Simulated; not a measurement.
The numbers below are computed, except where a source is named.
Tm V, 65 electrons, occupied as [Xe] 4f11.

Level of theory: Dirac Kohn-Sham, PBE, spin-unpolarised, spherical densities, finite nucleus; open shells fill j = l - 1/2 first; Fermi nuclear charge, rms radius 5.2256 fm (a radial shooting solver on a logarithmic mesh with Libxc functionals).

Energy parts (eV):
part                      energy
total                 -369460.29
kinetic                409031.43
electron-nucleus      -912217.23
Hartree                141479.42
exchange-correlation    -7753.91

Orbitals (lengths in bohr, moments of r in powers of bohr; r(90%) holds 90 % of the orbital's charge):
orbital  occ.  eigenvalue (eV)  r(90%)  small-component weight
1s1/2       2        -59257.23  0.0363                6.68e-02
2s1/2       2        -10038.35   0.131                1.50e-02
2p1/2       2        -9571.603   0.116                1.50e-02
2p3/2       4        -8591.560   0.126                1.38e-02
3s1/2       2        -2300.383   0.324                4.84e-03
3p1/2       2        -2094.752   0.316                4.78e-03
3p3/2       4        -1887.855   0.335                4.42e-03
3d3/2       4        -1536.622   0.308                4.30e-03
3d5/2       6        -1491.420   0.313                4.20e-03
4s1/2       2        -498.1217   0.714                1.57e-03
4p1/2       2        -415.3056   0.735                1.48e-03
4p3/2       4        -368.3150   0.780                1.35e-03
4d3/2       4        -231.8554   0.843                1.17e-03
4d5/2       6        -223.2504   0.860                1.13e-03
5s1/2       2        -101.2072    1.70                3.44e-04
5p1/2       2         -77.3431    1.89                2.83e-04
5p3/2       4         -70.5118    2.01                2.51e-04
4f5/2       6         -57.2782    1.19                7.41e-04
4f7/2       5         -55.9302    1.21                7.26e-04
5d3/2       0         -38.7275    2.74                1.42e-04
5d5/2       0         -38.0023    2.79                1.37e-04
6s1/2       0         -33.9405    3.77                8.22e-05
6p1/2       0         -27.5913    4.26                6.82e-05
6p3/2       0         -26.1959    4.45                6.40e-05

The highest occupied level is 4f7/2 at -55.930 eV. The electron density at the nucleus is 9.497e+05 e/bohr^3. The density falls to 0.001 e/bohr^3 at r = 2.96 bohr.

The run behind this took 0.22 s of wall time on one thread of Arm Neoverse N1. The host was shared with other jobs, which can slow a run.
